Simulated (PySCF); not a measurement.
Yb(III) with different ligands

Computed with PySCF 2.14.0, BP86, def2-SVP on the ligands, density fitting, scalar-relativistic core potentials, no spin-orbit coupling, vacuum. The metal has lcecp-1-SVP with ECP59. Each complex is relaxed within the symmetry of a template of the same shape. Distances are means of the shortest metal–ligand contacts, charges and spins Mulliken's; removal energies are rigid, with the ligand's formal charge and no counterpoise, so too large; for an anion taken off a cation in vacuum most of it is the attraction of opposite charges, and multiply charged cations can part far more cheaply with an electron moved from ligand to metal. lcecp potentials hold a fixed number of 4f electrons in the core, out of states, spins and gaps. Ligands: MeCOO acetate.

```csv
complex,point group,M–first ligand (Å),charge on M (e),dipole (D),removal of one first-named ligand (eV),"strongest infrared band, degenerate modes summed (cm⁻¹)",unstable modes (below −25 cm⁻¹)
Yb(NH2)3,"Cs, nearly D3h",2.140,0.70,0.08,10.87,500,0
Yb(MeCOO)3,C3,2.278,0.96,0.25,9.38,–,not given
Yb(CH3)3,C3,2.329,0.85,3.78,9.56,–,not given
```

Problem. What does the calculation give for Yb(CN)3?

Solution. point group: D3h, M–first ligand (Å): 2.301, charge on M (e): 1.19, dipole (D): 0.00, removal of one first-named ligand (eV): 9.08, strongest infrared band, degenerate modes summed (cm⁻¹): 2164, unstable modes (below −25 cm⁻¹): 0 (lowest -7 cm⁻¹, within noise).
```xyz
7

Yb    0.0000    0.0000    0.0000
C     2.3011    0.0000    0.0000
N     3.4821    0.0000    0.0000
C    -1.1506    1.9929    0.0000
N    -1.7410    3.0156    0.0000
C    -1.1506   -1.9928    0.0000
N    -1.7410   -3.0155    0.0000
```

Members with unstable modes aren't minima as they stand: saddle points kept by symmetry or, where the modes are soft, flat surfaces and noise. Moved off a saddle point of the template and relaxed again: Yb(NH2)3, Yb(MeCOO)3, Yb(CH3)3. One start shape was tried for each, so a minimum needn't be the lowest isomer.

Cost: 14 timed runs behind this (inputs of 7 to 22 atoms) took 1.6 s to 4.6 min of wall time each (median 20 s), on 2 to 4 threads of various Arm Neoverse and Intel Xeon processors. The hosts were shared with other jobs, which can slow a run.
